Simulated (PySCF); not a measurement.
H$_{6}$FGaSi$_{2}$ (SMILES [F][Ga]([SiH3])[SiH3]), singlet, geometry from GFN2-xTB (such geometries of metal compounds can be far from the true shape); HF/6-31G, IEF-PCM(acetonitrile) (PySCF).

The PySCF input:
```python
from pyscf import gto, scf, solvent

mol = gto.M(
    atom='''
Ga   -0.04778472   -0.02481347    0.01169630
F    -1.61879686   -0.82937404    0.41598785
Si   -0.69964220    1.79186678   -1.48979430
H     0.45540735    2.60986173   -1.92040970
H    -1.65488920    2.70874242   -0.83542281
H    -1.33753465    1.27190794   -2.71652748
Si    1.60456712   -1.32763480    1.25811935
H     2.96966460   -0.76968944    1.13922503
H     1.66936432   -2.72139593    0.77196838
H     1.27953701   -1.36509019    2.69813989
''',
    basis='6-31g',
    verbose=4,
)

mf = scf.RHF(mol)
mf = mf.PCM()
mf.with_solvent.method = 'IEF-PCM'
mf.with_solvent.eps = 35.688
mf.kernel()
```

The log (banner, timings and long lists left out):

```
PySCF version 2.14.0

[INPUT] verbose = 4
[INPUT] num. atoms = 10
[INPUT] num. electrons = 74
[INPUT] charge = 0
[INPUT] spin (= nelec alpha-beta = 2S) = 0
[INPUT] symmetry False subgroup None
[INPUT] Mole.unit = angstrom
[INPUT] Symbol           X                Y                Z      unit          X                Y                Z       unit  Magmom
[INPUT]  1 Ga    -0.047784720000  -0.024813470000   0.011696300000 AA   -0.090300033739  -0.046890662500   0.022102803671 Bohr   0.0
[INPUT]  2 F     -1.618796860000  -0.829374040000   0.415987850000 AA   -3.059082716706  -1.567289790424   0.786103107647 Bohr   0.0
[INPUT]  3 Si    -0.699642200000   1.791866780000  -1.489794300000 AA   -1.322132143188   3.386137465906  -2.815303208938 Bohr   0.0
[INPUT]  4 H      0.455407350000   2.609861730000  -1.920409700000 AA    0.860595166614   4.931923892684  -3.629048379958 Bohr   0.0
[INPUT]  5 H     -1.654889200000   2.708742420000  -0.835422810000 AA   -3.127287354501   5.118781315792  -1.578720309115 Bohr   0.0
[INPUT]  6 H     -1.337534650000   1.271907940000  -2.716527480000 AA   -2.527574170616   2.403557662260  -5.133492947055 Bohr   0.0
[INPUT]  7 Si     1.604567120000  -1.327634800000   1.258119350000 AA    3.032192405282  -2.508866165442   2.377501003516 Bohr   0.0
[INPUT]  8 H      2.969664600000  -0.769689440000   1.139225030000 AA    5.611852775816  -1.454502242570   2.152823300949 Bohr   0.0
[INPUT]  9 H      1.669364320000  -2.721395930000   0.771968380000 AA    3.154641366921  -5.142692984206   1.458808815024 Bohr   0.0
[INPUT] 10 H      1.279537010000  -1.365090190000   2.698139890000 AA    2.417974515145  -2.579646594430   5.098745437864 Bohr   0.0

nuclear repulsion = 408.129624746892
number of shells = 42
number of NR pGTOs = 228
number of NR cGTOs = 74
basis = 6-31g
ecp = {}

******** <class 'pyscf.solvent._attach_solvent.PCMRHF'> ********
method = PCMRHF
initial guess = minao
damping factor = 0
level_shift factor = 0
DIIS = <class 'pyscf.scf.diis.CDIIS'>
diis_start_cycle = 1
diis_space = 8
diis_damp = 0
SCF conv_tol = 1e-09
SCF conv_tol_grad = None
SCF max_cycles = 50
direct_scf = True
direct_scf_tol = 1e-13
******** <class 'pyscf.solvent.pcm.PCM'> (In testing) ********

WARN: PCM is an experimental feature. It is still in testing.
Features and APIs may be changed in the future.

lebedev_order = 29 (302 grids per sphere)
eps = 35.688
frozen = False
Set gradient conv threshold to 3.16228e-05
Initial guess from minao.
PCM E_diel = -0.000965991487675663
Solvent Energy = -0.000965991487675663
init E= -2602.67391253683
  HOMO = -0.224369826554908  LUMO = 0.00932226823127413  gap/eV = 6.35909
PCM E_diel = -0.0256211176960048
Solvent Energy = -0.0256211176960048
cycle= 1 E= -2603.55214287149  delta_E= -0.878  |g|= 0.578  |ddm|= 2.58
  HOMO = -0.352653643354407  LUMO = 0.0400022887603435  gap/eV = 10.68471
PCM E_diel = -0.0166663580528815
Solvent Energy = -0.0166663580528815
cycle= 2 E= -2603.60952159759  delta_E= -0.0574  |g|= 0.393  |ddm|= 0.94
  HOMO = -0.355093611361842  LUMO = 0.0427216447934757  gap/eV = 10.82510
PCM E_diel = -0.0195673573188769
Solvent Energy = -0.0195673573188769
cycle= 3 E= -2603.63445021562  delta_E= -0.0249  |g|= 0.0369  |ddm|= 0.33
  HOMO = -0.353212846307421  LUMO = 0.0481648189984747  gap/eV = 10.92204
PCM E_diel = -0.0196337126234889
Solvent Energy = -0.0196337126234889
cycle= 4 E= -2603.63556787418  delta_E= -0.00112  |g|= 0.00916  |ddm|= 0.141
  HOMO = -0.355309058525982  LUMO = 0.0479444006633627  gap/eV = 10.97309
PCM E_diel = -0.0196875809940521
Solvent Energy = -0.0196875809940521
cycle= 5 E= -2603.63560859144  delta_E= -4.07e-05  |g|= 0.00376  |ddm|= 0.0262
  HOMO = -0.355974604725937  LUMO = 0.0477077804246817  gap/eV = 10.98476
PCM E_diel = -0.0196950686321949
Solvent Energy = -0.0196950686321949
cycle= 6 E= -2603.63561357366  delta_E= -4.98e-06  |g|= 0.000964  |ddm|= 0.00823
  HOMO = -0.355951741458402  LUMO = 0.0477123334233487  gap/eV = 10.98426
PCM E_diel = -0.0196955311459643
Solvent Energy = -0.0196955311459643
cycle= 7 E= -2603.63561427054  delta_E= -6.97e-07  |g|= 0.00026  |ddm|= 0.00293
  HOMO = -0.355954871824395  LUMO = 0.0477175498824893  gap/eV = 10.98449
PCM E_diel = -0.0196921230114639
Solvent Energy = -0.0196921230114639
cycle= 8 E= -2603.63561432311  delta_E= -5.26e-08  |g|= 4.17e-05  |ddm|= 0.000779
  HOMO = -0.355949583266663  LUMO = 0.0477157737383713  gap/eV = 10.98429
PCM E_diel = -0.0196910829090912
Solvent Energy = -0.0196910829090912
cycle= 9 E= -2603.63561432449  delta_E= -1.38e-09  |g|= 5.81e-06  |ddm|= 0.000156
  HOMO = -0.355949275835358  LUMO = 0.0477157645793493  gap/eV = 10.98429
PCM E_diel = -0.0196909592420311
Solvent Energy = -0.0196909592420311
cycle= 10 E= -2603.63561432453  delta_E= -4.27e-11  |g|= 9.62e-07  |ddm|= 2.31e-05
  HOMO = -0.355949187439965  LUMO = 0.0477158146234138  gap/eV = 10.98428
PCM E_diel = -0.019690948818038
Solvent Energy = -0.019690948818038
Extra cycle  E= -2603.63561432453  delta_E= 8.19e-12  |g|= 3.76e-07  |ddm|= 3.34e-06
converged SCF energy = -2603.63561432453
```
